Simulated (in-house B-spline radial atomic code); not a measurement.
Radial electron density of Hs3+, [Rn] 5f14 (6d3/2)4 7s1. Level of theory: Dirac-Hartree-Fock, average of the jj configuration, Fermi nucleus of rms radius 5.96664 fm; calculated with a B-spline radial code for spherical atoms.

Columns: r (bohr), 4πr²n(r) (electrons per bohr), bar.

```
0.000185    7.117 #
0.000233    9.892 ##
0.000292    13.44 ###
0.000368    18.16 ####
0.000462    24.13 #####
0.000581    31.77 ######
 0.00073    41.35 ########
0.000917    53.17 ###########
 0.00115    67.39 ##############
 0.00145    84.57 #################
 0.00182    103.8 #####################
 0.00229    124.9 #########################
 0.00287      146 ##############################
 0.00361    165.6 #################################
 0.00454    180.7 #####################################
 0.00571    188.3 ######################################
 0.00717      187 ######################################
 0.00901    177.6 ####################################
  0.0113    165.6 ##################################
  0.0142    159.4 ################################
  0.0179    167.4 ##################################
  0.0225    189.4 ######################################
  0.0283      212 ###########################################
  0.0355    215.6 ############################################
  0.0446    196.3 ########################################
  0.0561    178.9 ####################################
  0.0705      192 #######################################
  0.0886    217.5 ############################################
   0.111    205.4 ##########################################
    0.14    160.9 #################################
   0.176    151.5 ###############################
   0.221    169.4 ##################################
   0.278      142 #############################
   0.349    85.94 #################
   0.439    65.72 #############
   0.551    66.49 #############
   0.693    53.33 ###########
   0.871    34.89 #######
    1.09    22.09 ####
    1.38    12.72 ###
    1.73     6.59 #
    2.17    3.051 #
    2.73    1.202 
    3.43   0.3469 
    4.31  0.05962 
    5.42 0.004978 
    6.81 0.0001675 
    8.56 1.757e-06
```

On this grid the curve has 5 maxima, near 0.00571, 0.0355, 0.0886, 0.221, 0.551 bohr.

The 6d3/2 radial function P(r) = rR(r), positive near the nucleus, with its small component Q(r) (sign convention: Q ≈ (P' + κP/r)/2c):

```json
{"r (bohr)": "0.00361", "P": "0.001073", "Q": "0.002575"}
{"r (bohr)": "0.00571", "P": "0.002979", "Q": "0.00546"}
{"r (bohr)": "0.00901", "P": "0.00828", "Q": "0.01094"}
{"r (bohr)": "0.0142", "P": "0.02239", "Q": "0.02009"}
{"r (bohr)": "0.0225", "P": "0.05678", "Q": "0.0323"}
{"r (bohr)": "0.0355", "P": "0.1225", "Q": "0.04068"}
{"r (bohr)": "0.0561", "P": "0.1979", "Q": "0.03166"}
{"r (bohr)": "0.0886", "P": "0.1631", "Q": "2.244e-05"}
{"r (bohr)": "0.14", "P": "-0.1017", "Q": "-0.02377"}
{"r (bohr)": "0.221", "P": "-0.2757", "Q": "-0.005392"}
{"r (bohr)": "0.349", "P": "0.1394", "Q": "0.01622"}
{"r (bohr)": "0.551", "P": "0.3999", "Q": "0.001638"}
{"r (bohr)": "0.871", "P": "-0.2811", "Q": "-0.01027"}
{"r (bohr)": "1.38", "P": "-0.8516", "Q": "-0.005354"}
{"r (bohr)": "2.17", "P": "-0.6367", "Q": "-0.000445"}
{"r (bohr)": "3.43", "P": "-0.1922", "Q": "0.0003631"}
{"r (bohr)": "5.42", "P": "-0.0168", "Q": "5.811e-05"}
```

Run time: the run behind this took 1.5 s of wall time on one thread (processor not recorded).
